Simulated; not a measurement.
Input and output for `C[O][Al]([CH3])[SiH3]`.

```yaml
crystal:
  periodic: [false, false, false]
  atoms:
    - {symbol: C, position_ang: [-1.685690, 1.445780, 1.074322]}
    - {symbol: O, position_ang: [-0.816673, 0.363390, 1.223073]}
    - {symbol: Al, position_ang: [0.280218, -0.438648, 0.215599]}
    - {symbol: C, position_ang: [1.258194, -1.936874, 0.974931]}
    - {symbol: Si, position_ang: [0.536050, 0.372886, -2.093773]}
    - {symbol: H, position_ang: [-2.713412, 1.136941, 1.292986]}
    - {symbol: H, position_ang: [-1.419581, 2.243305, 1.776245]}
    - {symbol: H, position_ang: [-1.667143, 1.866460, 0.060463]}
    - {symbol: H, position_ang: [1.005251, -2.091106, 2.026366]}
    - {symbol: H, position_ang: [2.339169, -1.780618, 0.903092]}
    - {symbol: H, position_ang: [1.040711, -2.862913, 0.433182]}
    - {symbol: H, position_ang: [1.853237, 1.050238, -2.283100]}
    - {symbol: H, position_ang: [-0.515231, 1.351002, -2.497372]}
    - {symbol: H, position_ang: [0.491898, -0.748846, -3.077215]}
basis:
  gaussian: {orbitals: "6-31++G**", nuclear_model: gaussian}
hamiltonian: {xc: {name: wB97X}}
scf: {lower_state_search: light}
```

```sh
$ dft run in.yaml --threads 4 --pin off --events-out ev --progress --plain --max-ram 10444MiB
```

Output, abridged:

```
Functional definition: wB97X
1566 factors; their error is unknown
414 factors; integrals over basis functions are off by at most 2.2e-5 eV
mean field evaluation 1: about -18733.3377 eV, gradient 6.3e1 eV
mean field evaluation 2: about -18733.0558 eV, gradient 6.8e1 eV
mean field evaluation 4: about -18741.7252 eV, gradient 2.6e0 eV
mean field evaluation 8: about -18741.7476 eV, gradient 7.7e-2 eV
mean field evaluation 16: about -18741.7595 eV, gradient 3.9e-5 eV
mean field -18741.75954043 eV, -688.7469594898 hartree, gradient 1.0e-5 eV, S^2 0.000000; 0 other end points of the search recorded, 0 dependent functions left out
reference -18741.75945356 eV, -688.7469562976 hartree; 28, 28 occupied and 129, 129 virtual orbitals, 1566 factors
Total energy: -18741.75945356 eV, -688.7469562976 hartree
```

It took 5.5 s on 4 threads of an Intel Xeon Platinum 8259CL on a shared host, with 0.48 GiB of host memory at the peak.
